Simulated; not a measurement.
Species: Dy4+. Configuration: [Xe] 4f8 (the NIST ground configuration). Method: Dirac Kohn-Sham, Wu-Cohen GGA, spin-unpolarised, spherical densities, finite nucleus; open shells fill j = l - 1/2 first; Fermi nuclear charge, rms radius 5.2218 fm; computed with a radial shooting solver on a logarithmic mesh with Libxc functionals.

Unscreened Slater integrals over Kohn-Sham orbitals (cm^-1). Large and small components are both included. Empty in this configuration: 5d3/2.

integral          value
F0(4f7/2,4f7/2)  264520
F2(4f7/2,4f7/2)  126100
F4(4f7/2,4f7/2)   79175
F6(4f7/2,4f7/2)   56975
F0(4f7/2,4f5/2)  266040
F2(4f7/2,4f5/2)  126850
F4(4f7/2,4f5/2)   79656
G2(4f7/2,4f5/2)  126530
G4(4f7/2,4f5/2)   79464
G6(4f7/2,4f5/2)   57188
F0(4f7/2,5p3/2)  164060
F2(4f7/2,5p3/2)   55702
G2(4f7/2,5p3/2)   27080
G4(4f7/2,5p3/2)   21406
F0(4f7/2,5p1/2)  171900
G4(4f7/2,5p1/2)   24657
F0(4f7/2,5d3/2)  131750
F2(4f7/2,5d3/2)   35552
G3(4f7/2,5d3/2)   13579
G5(4f7/2,5d3/2)   10469
F0(4f5/2,4f5/2)  267590
F2(4f5/2,4f5/2)  127630
F4(4f5/2,4f5/2)   80156
F0(4f5/2,5p3/2)  164410
F2(4f5/2,5p3/2)   55290
G2(4f5/2,5p3/2)   26487
G4(4f5/2,5p3/2)   21007
F0(4f5/2,5p1/2)  172300
G2(4f5/2,5p1/2)   31038
F0(4f5/2,5d3/2)  131940
F2(4f5/2,5d3/2)   35189
G1(4f5/2,5d3/2)   15723
G3(4f5/2,5d3/2)   13279
F0(5p3/2,5p3/2)  136220
F2(5p3/2,5p3/2)   73922
F0(5p3/2,5p1/2)  139970
G2(5p3/2,5p1/2)   75061
F0(5p3/2,5d3/2)  117000
F2(5p3/2,5d3/2)   59528
G1(5p3/2,5d3/2)   72248
G3(5p3/2,5d3/2)   45009
F0(5p1/2,5p1/2)  144170
F0(5p1/2,5d3/2)  119090
G1(5p1/2,5d3/2)   68441
F0(5d3/2,5d3/2)  104810
F2(5d3/2,5d3/2)   55852

Cost: the calculation behind this took 0.12 s of wall time on one thread (processor not recorded).
